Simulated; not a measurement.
GeI2, charge +1, doublet, geometry from GFN2-xTB (a state made from the parent by changing its charge; the spin is typed, not shown lowest) (core potentials on I).

The input:
Input:
```yaml
crystal:
  periodic: [false, false, false]
  atoms:
    - {symbol: Ge, position_ang: [0.00221417, -0.00954082, 0.99795171]}
    - {symbol: I, position_ang: [1.09983252, -1.87992098, -0.32171048]}
    - {symbol: I, position_ang: [-1.10116938, 1.88568147, -0.28082640]}
basis:
  gaussian:
    orbitals: def2-TZVPD
hamiltonian:
  xc: {name: SVWN5}
total_charge: 1
magnetization: {spin_polarized: true, initial_magnetization: 1}
```

Task: Predict the <S^2> from SVWN5/def2-TZVPD.

Result: 0.751

Task: What number of basis functions does SVWN5/def2-TZVPD give?

Result: 172

Task: Predict the total energy from SVWN5/def2-TZVPD.

Result: -2668.2285 Eh
